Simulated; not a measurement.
All-electron atom: Ti15+ in [He] 2s2 2p3. Method: non-relativistic Kohn-Sham, r2SCAN, spin-polarised, spherical densities, point nucleus; open shells are filled with parallel spins first; meta-GGA in the generalised Kohn-Sham scheme; computed with a radial shooting solver on a logarithmic mesh with Libxc functionals.

Radial electron density D(r) = 4 pi r^2 rho(r):

| r (bohr) | D(r) (e/bohr) | spin D(r) |
|---|---|---|
| 0.005477 | 2.123 | -0.000124 |
| 0.00669 | 3.003 | 0.0000643 |
| 0.008106 | 4.143 | 0.000578 |
| 0.009822 | 5.640 | 0.00182 |
| 0.012 | 7.646 | 0.00476 |
| 0.01454 | 10.04 | 0.0109 |
| 0.01761 | 12.88 | 0.0234 |
| 0.02151 | 16.19 | 0.0501 |
| 0.02607 | 19.46 | 0.100 |
| 0.03158 | 22.45 | 0.196 |
| 0.03858 | 24.70 | 0.379 |
| 0.04674 | 25.50 | 0.691 |
| 0.05664 | 24.60 | 1.22 |
| 0.06917 | 21.96 | 2.09 |
| 0.08382 | 18.51 | 3.34 |
| 0.1016 | 15.39 | 5.02 |
| 0.124 | 13.82 | 7.13 |
| 0.1503 | 14.44 | 9.16 |
| 0.1821 | 16.38 | 10.6 |
| 0.2207 | 17.79 | 10.9 |
| 0.2695 | 16.82 | 9.51 |
| 0.3266 | 13.17 | 6.96 |
| 0.3957 | 8.193 | 4.10 |
| 0.4833 | 3.738 | 1.79 |
| 0.5856 | 1.261 | 0.585 |
| 0.7096 | 0.2879 | 0.131 |
| 0.8667 | 0.03756 | 0.0168 |
| 1.05 | 0.002992 | 0.00134 |

D(r) has 2 maxima, at r = 0.0467, 0.230 bohr, and minima at 0.128 bohr, inside which lie 2.23 electrons.

Timing: the run behind this took 0.08 s on one thread (processor not recorded).
